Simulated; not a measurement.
Reactions of C2H6B2FN, SMILES `CB(F)BC=N`.

Computed with an electronic-structure code on PBE0-D4/def2-TZVP structures; ΔE is electronic, products minus reactants. CBS: MP2 limit from def2 TZ/QZ plus the TZ coupled-cluster correction, frozen cores. This one scheme is used for every species. DFT in def2-TZVPP. B3LYP here is the variant with VWN-RPA as its local correlation; programs differ in this. One conformer a species, not always the lowest.

| reaction | CCSD(T)/CBS(def2) (kJ/mol) |
| --- | --- |
| `CB(F)BC=N` + `C=CCl` → `CB(F)BCl` + `C=CC=N` | -140 |
| `CB(F)BC=N` + H₂S → `N=CS` + `BB(C)F` | ? |
| `CB(F)BC=N` + `OCF` → `N=COCF` + `BB(C)F` | 38 |
| `CB(F)BC=N` + `BBCl` → `BBC=N` + `CB(F)BCl` | ? |
| `CB(F)BC=N` + `C[SiH3]` → `BB(C)F` + `C[SiH2]C=N` | 14 |
| `CB(F)BC=N` + `CCCF` → `N=CBCCF` + `CB(C)F` | -85 |

(1) Fill in the missing values. (An estimate is asked.)

Largest T1 diagnostic: 0.015, for `BBC=N`.

Results:

(1) The program gave: `CB(F)BC=N` + H₂S → `N=CS` + `BB(C)F`: +23.6 kJ/mol; `CB(F)BC=N` + `BBCl` → `BBC=N` + `CB(F)BCl`: -3.0 kJ/mol.

Wall times of runs on species here: PBE0-D4/def2-TZVP vibrational analysis (14 runs), 2.9 s to 5.5 min each. They ran on 2 to 4 threads of various AMD EPYC, Arm Neoverse and Intel Xeon processors (where recorded). Some shared hosts; development build.
